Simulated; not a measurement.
Li+, 2 electrons, occupied as [He]. Calculated with a radial shooting solver on a logarithmic mesh with Libxc functionals: Dirac Kohn-Sham, revPBE, spin-unpolarised, spherical densities, finite nucleus; Fermi nuclear charge, rms radius 2.444 fm.

Normalised radial functions P(r) = r R(r) (large component), r in bohr:

r	1s1/2
0.02117	0.1859
0.02484	0.2157
0.02892	0.2480
0.03394	0.2867
0.03983	0.3305
0.04637	0.3772
0.05441	0.4321
0.06335	0.4897
0.07434	0.5561
0.08654	0.6242
0.1016	0.7005
0.1182	0.7761
0.1387	0.8573
0.1628	0.9374
0.1895	1.0095
0.2224	1.0772
0.259	1.1295
0.3039	1.1671
0.3538	1.1816
0.4151	1.1705
0.4833	1.1320
0.5672	1.0612
0.6656	0.9610
0.7748	0.8431
0.9093	0.7027
1.059	0.5636
1.242	0.4219
1.446	0.3009
1.697	0.1952
1.976	0.1185
2.318	0.0629

1s1/2: eigenvalue -60.511 eV, 0 radial nodes, <r> = 0.578 bohr, 90 % of the charge inside 1.05 bohr.

The calculation behind this took 0.04 s (wall time) on one thread (processor not recorded).
